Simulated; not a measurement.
All-electron atom: Rn4+ in [Hg] 6p2. All-electron calculation, scalar-relativistic Kohn-Sham, Slater X-alpha with alpha = 0.667, spin-polarised, spherical densities, finite nucleus; open shells are filled with parallel spins first (spin-orbit coupling, left out, can overturn this in heavy ions); Fermi nuclear charge, rms radius 5.6915 fm. Program: a radial shooting solver on a logarithmic mesh with Libxc functionals.

Normalised radial functions P(r) = r R(r), r in bohr:

```
   r/bohr * 5p down (the largest magnitude, 1.22, reaches the edge; | marks zero)
 0.001057                             *
 0.001421                             *
  0.00191                             *
 0.002568                             *
 0.003453                             |*
 0.004642                             |*
 0.006241                             | *
 0.008391                             | *
  0.01128                             |  *
  0.01517                             |    *
  0.02039                             |      *
  0.02742                             |       *
  0.03686                             |       *
  0.04956                             |    *
  0.06663                             *
  0.08958                      *      |
   0.1204                  *          |
   0.1619                       *     |
   0.2177                             |      *
   0.2927                             |               *
   0.3935                             |        *
   0.5291                 *           |
   0.7113  *                          |
   0.9564   *                         |
    1.286               *             |
    1.729                        *    |
    2.324                            *|
    3.125                             *
    4.201                             *
    5.648                             *
```

5p down: eigenvalue -169.39 eV, 3 radial nodes at r = 0.0652, 0.187, 0.450 bohr, <r> = 0.869 bohr, 90 % of the charge inside 1.24 bohr.

The calculation behind this needed 0.36 s on one thread (processor not recorded).
